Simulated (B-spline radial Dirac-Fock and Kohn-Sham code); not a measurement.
**Binding energies of No at several levels of theory**

System: atomic nobelium, configuration 1s2 2s2 2p6 3s2 3p6 3d10 4s2 4p6 4d10 4f14 5s2 5p6 5d10 5f14 6s2 6p6 6d2 (not the ground configuration).

The density-functional columns are spherical, spin-unpolarised Dirac-Kohn-Sham results without Breit or QED terms: −ε is minus the orbital energy of the initial state and ΔSCF the difference of two total energies. The reference in the last column comes from Dirac-Fock ΔSCF + Breit + QED. All numbers are from a radial finite-basis atomic code, in eV; a selection of levels is shown. For the 1s level of heavy atoms much of the gap between ΔSCF and the reference is the Breit and QED part, -1065.5 eV here; for other levels the error of the functional can be larger.

| level | LDA −ε | LDA ΔSCF | Dirac-Fock |
| --- | --- | --- | --- |
| K | 149362.1 | 150280.4 | 149202.8 |
| L1 | 29057.1 | 29232.9 | 29233.6 |
| L2 | 28179.8 | 28416.7 | 28258.8 |
| L3 | 21700.5 | 21868.2 | 21853.0 |
| M1 | 7563.6 | 7613.0 | 7686.8 |
| M2 | 7148.8 | 7203.6 | 7241.3 |
| M3 | 5616.3 | 5659.9 | 5714.6 |
| M4 | 4961.1 | 5015.4 | 5033.2 |
| M5 | 4671.1 | 4722.0 | 4747.6 |
| N1 | 2033.4 | 2052.2 | 2105.8 |
| N2 | 1838.0 | 1857.1 | 1897.7 |
| N3 | 1418.0 | 1434.2 | 1476.2 |
| N4 | 1109.2 | 1125.8 | 1151.4 |
| N5 | 1035.5 | 1051.4 | 1077.4 |
| N6 | 628.1 | 645.4 | 648.3 |
| N7 | 607.4 | 624.3 | 628.0 |
| O1 | 470.0 | 477.7 | 496.5 |
| O2 | 387.7 | 395.3 | 408.4 |
| O3 | 276.4 | 283.1 | 299.6 |
| O4 | 156.1 | 162.3 | 169.7 |
| O5 | 139.8 | 145.8 | 153.4 |
| O6 | 7.59 | 12.47 | 8.91 |
| O7 | 5.25 | 10.02 | 6.64 |
| P1 | 63.94 | 68.42 | 70.73 |
| P2 | 39.35 | 43.56 | 42.63 |
| P3 | 22.85 | 26.57 | 25.54 |
| P4,5 | 1.04 | 3.23 | 2.05 |

Values without a named source are computed, but for edge energies of neutral atoms, which are taken from tables.
